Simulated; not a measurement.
Reaction (ligand exchange at a B–N bond): `B[N](C)[ZnH]` + `CN[SiH2]N` → `BN[SiH2]NC` + `C[NH][ZnH]`

Isolated molecules relaxed with PBE0-D4/def2-TZVP; ΔE leaves out vibrations. CBS: MP2 limit from def2 TZ/QZ plus the TZ coupled-cluster correction, frozen cores. DFT in def2-TZVPP. B3LYP here is the variant with VWN-RPA as its local correlation; programs differ in this. Scalar relativity is left out up to krypton. One conformer a species, not always the lowest.

`B[N](C)[ZnH]`:

```xyz
10

B    -1.147   -0.785    0.059
N    -0.049    0.052   -0.039
C     1.254   -0.284    0.493
Zn   -0.567    1.586   -0.934
H    -2.195   -0.405   -0.422
H    -1.089   -1.859    0.598
H     1.228   -1.273    0.962
H     2.017   -0.303   -0.292
H     1.580    0.439    1.248
H    -1.031    2.831   -1.673
```

`CN[SiH2]N`:

Cartesian coordinates in Å:
```
C 0.262 -1.243 -1.457
N -0.265 -0.119 -0.718
Si 0.392 0.514 0.727
N -0.867 1.281 1.596
H -0.543 -1.854 -1.879
H 0.834 -1.884 -0.781
H 0.931 -0.953 -2.276
H -0.869 0.480 -1.259
H 1.426 1.586 0.602
H 1.047 -0.669 1.362
H -0.674 2.087 2.167
H -1.676 0.775 1.916
```

`BN[SiH2]NC`:

```xyz
14

B    -0.674   -1.960   -1.319
N    -1.167   -0.874   -0.590
Si   -0.557   -0.268    0.935
N     0.196    1.259    0.863
C     1.411    1.546    0.134
H     0.253   -2.580   -0.881
H    -1.178   -2.255   -2.366
H    -1.943   -0.370   -1.000
H     0.408   -1.306    1.366
H    -1.696   -0.095    1.874
H    -0.313    2.072    1.166
H     1.965    0.619   -0.034
H     1.228    1.998   -0.849
H     2.067    2.214    0.700
```

`C[NH][ZnH]`:

```xyz
8

C    -0.485   -0.916   -0.324
N     0.256    0.319   -0.414
Zn    0.705    1.458    0.919
H     0.096   -1.787   -0.660
H    -0.774   -1.117    0.711
H    -1.415   -0.899   -0.910
H     0.533    0.524   -1.360
H     1.083    2.418    2.037
```

```tsv
level	ΔE (kcal/mol)	difference from CCSD(T)/CBS
PBE-D4	5.2	-0.1
r2SCAN-D4	5.7	0.4
PBE0-D4	5.3	0.0
B3LYP-D4	4.6	-0.7
ωB97X-V	4.7	-0.6
ωB97M-V	5.0	-0.3
B2PLYP	5.0	-0.3
PBE	5.2	-0.1
r2SCAN	5.7	0.4
PBE0	5.4	0.1
B3LYP	4.5	-0.8
HF/def2-TZVPP	4.2	-1.1
MP2/def2-TZVPP	5.8	0.5
SCS-MP2/def2-TZVPP	5.5	0.2
CCSD/def2-TZVPP	5.5	0.2
CCSD(T)/def2-TZVPP	5.9	0.6
HF/def2-QZVPP	4.1	-1.2
MP2/def2-QZVPP	5.5	0.2
SCS-MP2/def2-QZVPP	5.2	-0.1
HF/CBS(def2)	4.1	-1.2
MP2/CBS(def2)	5.3	0.0
CCSD/CBS(def2)	5.0	-0.3
CCSD(T)/CBS	5.3	0
```

Largest T1 diagnostic among the species: 0.016.

In def2-TZVPP, CCSD(T) changes the Hartree–Fock value by +1.7 kcal/mol (the triples alone add +0.4 kcal/mol) and MP2 by +1.7 kcal/mol.

Wall times of runs on species here (8 to 14 atoms): PBE-D4/def2-TZVPP single point (4 runs), 1.4 to 3 s each on 2 to 4 threads; r2SCAN-D4/def2-TZVPP single point (4 runs), 2.2 to 5.5 s each on 2 to 4 threads; B97M-V/def2-TZVPP single point (2 runs), 4.1 to 5.5 s each on 2 to 4 threads; wB97M-V/def2-TZVPP single point (4 runs), 5.5 to 13 s each on 2 to 4 threads; MP2/def2-QZVPP single point (2 runs), 16 to 32 s each on 4 threads; CCSD(T)/def2-TZVPP single point (2 runs), 74 s to 4.5 min each on 4 threads. They ran on various AMD EPYC, Arm Neoverse and Intel Xeon processors. The hosts were shared, so the times are rough. The program was a development build.
